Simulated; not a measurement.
Program: an electronic-structure code. Geometries: PBE0-D4/def2-TZVP. ΔE: electronic, gas phase. CCSD(T)/CBS adds triple-zeta CCSD(T) − MP2 to the extrapolated MP2 energy (def2 sets, frozen cores). Functionals use def2-TZVPP. B3LYP here is the variant with VWN-RPA as its local correlation; programs differ in this. For Ge outer-core shells are correlated without core-valence functions, which leaves a few kJ/mol of doubt a bond. Scalar relativity is left out up to krypton. Each species was taken in one conformer, which may not be the lowest.

`C[B](C)[ZnH]` + `[CH3][Ge]([NH2])([OH])[F]` → `C[O][Ge]([CH3])([NH2])[F]` + `C[BH][ZnH]`  (substitution at a C–B bond)

```
             level  ΔE (kJ/mol)  difference from CCSD(T)/CBS
          B3LYP-D4         96.6                         -6.5
           ωB97X-V         95.1                         -8.0
            B2PLYP         98.6                         -4.5
             B3LYP         96.4                         -6.7
     HF/def2-TZVPP         84.6                        -18.5
CCSD(T)/def2-TZVPP         98.4                         -4.7
     HF/def2-QZVPP         84.4                        -18.7
    MP2/def2-QZVPP        108.0                          4.9
      HF/CBS(def2)         84.4                        -18.7
     MP2/CBS(def2)        110.1                          7.0
       CCSD(T)/CBS        103.1                            0
```

Largest T1 diagnostic among the species: 0.014.

In def2-TZVPP, CCSD(T) changes the Hartree–Fock value by +13.8 kJ/mol (the triples alone add +1.3 kJ/mol) and MP2 by +20.8 kJ/mol.

Wall-clock times of runs on species here (8 to 14 atoms): PBE0-D4/def2-TZVPP single point (4 runs), 2.7 to 3.8 s each on 2 to 4 threads, plus one NVIDIA H100 GPU for one of the runs; CCSD(T)/def2-TZVPP single point (2 runs), 6 s to 4.4 min each on 2 to 4 threads, plus one NVIDIA H100 GPU for one of the runs. They ran on various AMD EPYC and Arm Neoverse processors. The hosts and some GPUs were shared, and the program was a development build.
